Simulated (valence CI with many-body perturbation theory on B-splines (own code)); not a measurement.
Values are calculated unless marked as measured or tabulated.
**Pa XLIII: what each term of the Hamiltonian does**

Method: relativistic CI+MBPT: three valence electrons over a frozen Dirac-Fock core [Kr] 4d10, a basis of 8 s, 8 p, 9 d, 9 f, 6 g, 3 h, 2 i functions for each j, with the one-electron correlation potential Σ1 (screened to all orders), the two-electron term Σ2, the three-electron term Σ3, Breit, model QED; selected single and double excitations, second order for the rest, scaled by the run's own slope (own B-spline code, finite nucleus).

No measured spectrum was set against this ion. As an estimate, large intervals hold to a few tenths of a per cent, small ones and those within an open d or f shell to about a per cent. Core correlation moves these levels by up to 6900 cm⁻¹, and in measured spectra 5 to 20 % of such shifts remained as error; rates that hang on mixing are uncertain with them. Only levels of the ground parity were solved; by the run's estimate the other parity begins above the list, which can be wrong where configurations are misplaced.

Each rung adds one term. CI alone is the Dirac-Coulomb CI over the frozen core; QED comes last and gives the full result, which names the levels. Energies are above (4f5/2^3) J=9/2 on the same rung, in cm⁻¹.

Levels are named by their leading jj configuration (3d3/2^4 stands for four electrons in 3d with j = 3/2), which in mixed levels can hold well under half, so a name can repeat and another be missing. Letters in brackets count levels of one name in rising energy.

| Level | CI alone | + Σ1 | + Σ2 | + Σ3 | + Breit | Full |
| --- | --- | --- | --- | --- | --- | --- |
| (4f5/2^3) J=3/2 | 57520 | 57626 | 53377 | 53936 | 55921 | 55928 |
| (4f5/2^3) J=5/2 | 92510 | 92734 | 88109 | 88373 | 90279 | 90315 |
| (4f5/2^2 4f7/2) J=11/2 [a] | 96358 | 97392 | 98958 | 99083 | 95031 | 95427 |
| (4f5/2^2 4f7/2) J=9/2 [a] | 128508 | 129562 | 129794 | 129545 | 126184 | 126567 |
| (4f5/2^2 4f7/2) J=13/2 | 145434 | 146673 | 147271 | 147406 | 141123 | 141573 |
| (4f5/2^2 4f7/2) J=5/2 [a] | 148573 | 149690 | 147544 | 147707 | 145861 | 146258 |
| (4f5/2^2 4f7/2) J=3/2 [a] | 149053 | 150179 | 148136 | 149257 | 147750 | 148149 |
| (4f5/2^2 4f7/2) J=7/2 [a] | 152061 | 153191 | 152257 | 151979 | 149031 | 149431 |
| (4f5/2^2 4f7/2) J=15/2 | 175998 | 177283 | 176358 | 176489 | 168872 | 169321 |
| (4f5/2^2 4f7/2) J=7/2 [b] | 175842 | 177063 | 173909 | 174136 | 172188 | 172611 |
| (4f5/2^2 4f7/2) J=1/2 | 195623 | 196817 | 191994 | 193166 | 191549 | 191952 |
| (4f5/2^2 4f7/2) J=3/2 [b] | 197423 | 198626 | 193370 | 194180 | 192734 | 193135 |
| (4f5/2^2 4f7/2) J=5/2 [b] | 197596 | 198762 | 193534 | 194215 | 193217 | 193601 |
| (4f5/2^2 4f7/2) J=11/2 [b] | 199620 | 200890 | 197180 | 198010 | 193184 | 193612 |
| (4f5/2^2 4f7/2) J=9/2 [b] | 212849 | 214317 | 210374 | 210600 | 206267 | 206764 |
| (4f5/2 4f7/2^2) J=13/2 [a] | 222426 | 224429 | 226202 | 226285 | 218377 | 219122 |
| (4f5/2 4f7/2^2) J=9/2 [a] | 249220 | 251325 | 251583 | 251347 | 244700 | 245473 |
| (4f5/2 4f7/2^2) J=15/2 | 257412 | 259594 | 259925 | 260198 | 250130 | 250931 |
| (4f5/2 4f7/2^2) J=7/2 [a] | 254725 | 256881 | 257067 | 256851 | 251036 | 251822 |
| (4f5/2 4f7/2^2) J=11/2 [a] | 259331 | 261455 | 262264 | 261750 | 254168 | 254941 |
| (4f5/2 4f7/2^2) J=3/2 [a] | 264568 | 266725 | 265992 | 267033 | 262141 | 262921 |
| (4f5/2 4f7/2^2) J=5/2 [a] | 281793 | 284019 | 283186 | 283662 | 277960 | 278760 |
| (4f5/2^2 4f7/2) J=7/2 [c] | 289211 | 291007 | 284777 | 285185 | 281813 | 282410 |
| (4f5/2 4f7/2^2) J=9/2 [b] | 290512 | 292658 | 289268 | 289607 | 283748 | 284511 |
| (4f5/2 4f7/2^2) J=11/2 [b] | 298942 | 301253 | 299544 | 299930 | 291646 | 292472 |
| (4f5/2 4f7/2^2) J=1/2 | 297212 | 299452 | 296564 | 297994 | 292965 | 293761 |
| (4f5/2 4f7/2^2) J=13/2 [b] | 307916 | 310171 | 308313 | 309394 | 300108 | 300905 |
| (4f5/2 4f7/2^2) J=17/2 | 318562 | 320848 | 318268 | 318635 | 306961 | 307765 |
| (4f5/2 4f7/2^2) J=3/2 [b] | 315053 | 317355 | 312748 | 313605 | 308526 | 309334 |
| (4f5/2 4f7/2^2) J=5/2 [b] | 326744 | 329024 | 325091 | 325174 | 320667 | 321457 |
| (4f5/2 4f7/2^2) J=9/2 [c] | 355016 | 357759 | 355815 | 356403 | 348333 | 349279 |

Question: How does the ionisation energy move along the ladder, and which term matters most?

Answer: CI alone 1971.2, + Σ1 1975.1, + Σ2 1982.4, + Σ3 1982.4, + Breit 1981.8, + QED 1982.0 eV. The largest step is Σ2, 7.2 eV. NIST lists 1980 ± 100 eV (theoretical).

Timing: the calculation behind this took 97 s (wall time) on one thread of Intel Xeon at 2.3 GHz. The host was shared, so the time is rough.
